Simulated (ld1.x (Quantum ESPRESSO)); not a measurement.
**PBEsol RRKJ dataset for rubidium, scalar-relativistic all-electron reference.**

```json
{"Element": "Rb", "Generator": "ld1.x (Quantum ESPRESSO) 7.5", "Type": "norm-conserving RRKJ (Kleinman–Bylander form)", "Functional": "PBEsol", "Relativity": "scalar-relativistic", "Frozen core": "[Kr]", "Valence charge": "1", "Reference configuration": "5s1 5p0", "Partial waves": "5s (bound): rc 4.20 bohr; 5p (bound, empty): rc 4.05 bohr; 4d channel at -0.05 Ry: rc 3.20 bohr", "Local potential": "the d channel", "Core correction": "a·sin(br)/r model core inside 2.90 bohr"}
```

(1) Is a potential produced?

## Answers

(1) No. ld1.x (Quantum ESPRESSO) 7.5 stopped with "compute_chi: n is too large": the Bessel-function wave could not be built (negative determinant in compute_phi), and the routine for χ then failed on it.

Run time: the calculation behind this lasted 0.14 s of wall time on one thread (processor not recorded).
